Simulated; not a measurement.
Spin states of [Cl7Si3]+, started from a rough xTB geometry. Each multiplicity (1, 3) was relaxed separately from this start (or a copy with other small noise):

```xyz
10

Cl     0.3995    -1.3321     2.4948
Si     0.1416    -0.3960     0.7983
Si     2.0516    -0.0116    -0.6124
Cl     3.6420     0.4581     0.5204
Cl     2.3836    -1.7319    -1.6687
Cl     1.5383     1.5320    -1.8142
Si    -2.1268     0.2343     0.1841
Cl    -2.3094     2.1328     0.7393
Cl    -3.4553    -0.9255     1.1541
Cl    -2.2651     0.0398    -1.7959
```

Charge 1. Energies are electronic, without zero-point terms. Only these multiplicities were tried. The multiplicity alone is fixed; the spatial state is the one that the search reached.

**Question.** Which multiplicity is lowest with PBE0/def2-SVP (unrestricted), and by how much?

**Answer.** Singlet < triplet. The singlet lies lowest; the triplet follows 38.9 kcal/mol above it.

```tsv
state	ΔE (kcal/mol)	<S²>	point group	bonding	Hessian
singlet	0.0	0.00	C1	Cl[Si](Cl)(Cl)[Si@@]1(Cl)[Cl+][Si]1(Cl)Cl	very flat minimum (lowest mode 11 cm⁻¹; its symmetry is not resolved)
triplet	38.9	2.01	C1	open chain as at the start (no Cl bridge)	very flat minimum (lowest mode 16 cm⁻¹; its symmetry is not resolved)
```

- singlet: Bonds (Å): Cl1–Si2 2.016, Si2–Si3 2.364, Si2–Si7 2.289, Si2–Cl8 2.319, Si3–Cl4 2.021, Si3–Cl5 2.022, Si3–Cl6 2.028, Si7–Cl8 2.262 (the first ones only); angles (°): Cl1–Si2–Si3 118.6, Cl1–Si2–Si7 114.5, Cl1–Si2–Cl8 108.0, Si3–Si2–Si7 126.6, Si3–Si2–Cl8 107.2, Si7–Si2–Cl8 58.8, Si2–Si3–Cl4 106.4, Si2–Si3–Cl5 105.4 (the first ones only).
- triplet: Bonds (Å): Cl1–Si2 2.032, Si2–Si3 2.491, Si2–Si7 2.497, Si3–Cl4 2.020, Si3–Cl5 2.017, Si3–Cl6 2.017, Si7–Cl8 2.013, Si7–Cl9 2.022 (the first ones only); angles (°): Cl1–Si2–Si3 108.7, Cl1–Si2–Si7 105.5, Si3–Si2–Si7 100.7, Si2–Si3–Cl4 99.6, Si2–Si3–Cl5 103.3, Si2–Si3–Cl6 110.5, Cl4–Si3–Cl5 113.6, Cl4–Si3–Cl6 114.0 (the first ones only).

singlet: On the way the run lingered on a plateau about 3 kcal/mol above its end.
